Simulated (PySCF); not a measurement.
**Structure elucidation problem**

The spectra below were simulated for a compound C7H11NOSi.

¹H NMR (300 MHz, computed): δ 7.41 (m, 2H), 6.91 (t, 1H), 6.59 (d, 2H), 5.42 (s, 2H), 3.93 (s, 3H), 3.25 (br s, 1H).

¹³C{¹H} NMR (computed): δ 151.1 (C), 135.1 (CH), 122.0 (CH), 117.8 (CH), 52.4 (CH3).

PySCF 2.14 calculation with GIAO PBE0/pcSseg-1 shieldings and geometry: GFN2-xTB; fast rotation and ring inversion assumed for equivalent nuclei, relativity neglected, no solvent, one computed conformer.

Referencing at the same level of theory: TMS for ¹H (σref 31.72) and ¹³C (σref 186.93).

Question: Which of these isomers gave the spectra?
A. CO[SiH2]Nc1ccccc1
B. CCC1=CC(NC=O)=C[SiH2]1
C. C=C(C#C[SiH2]C)NC(C)=O

Answer: A. 

1. Rings plus π bonds: 4 (1 ring in the answer).
2. 5 carbon signals for 7 carbons: some carbons are equivalent by symmetry or fast rotation.
3. Carbon types of the structure: 1 × C, 5 × CH, 1 × CH3, leaving 3 H on heteroatoms.
4. δC 151.1: aromatic carbon bearing nitrogen; the electronegative substituent deshields the carbon that carries it.
5. δC 135.1, 122.0, 117.8: aromatic CH.
6. δC 52.4: methyl carbon bonded to O; pulled downfield by the heteroatom.
7. δH 7.41, 6.91, 6.59: hydrogen on an aromatic CH.
8. δH 3.93: hydrogen on a methyl carbon bonded to O; its carbon carries O, which withdraws density.

The others: C=C(C#C[SiH2]C)NC(C)=O would give 7 carbon signals, not 5; CCC1=CC(NC=O)=C[SiH2]1 would give 7 carbon signals, not 5.

Exchangeable OH/NH protons stand at their gas-phase positions; hydrogen bonding in a real sample shifts them, mostly to higher δ. Shifts are as computed. Against solution values, carbons near 30 ppm lie about +3 ppm off and those near 130 ppm about +5 ppm. Of 1309 compounds with measured shifts, 239 miss one by over three times the rms of a fit or turn the order of signals round; such compounds aren't used in these exercises. Multiplicities follow the n + 1 count of equivalent neighbours, as no J values were calculated; m marks all less simple cases, F and P coupling included.

Timing: 3 timed runs behind this (PBE0/pcSseg-1 NMR shielding; inputs of 21 atoms) took 63 s to 2.1 min of wall time each, on one thread of Arm Neoverse N1 or Arm Neoverse V2. The hosts were shared, so the times are rough.
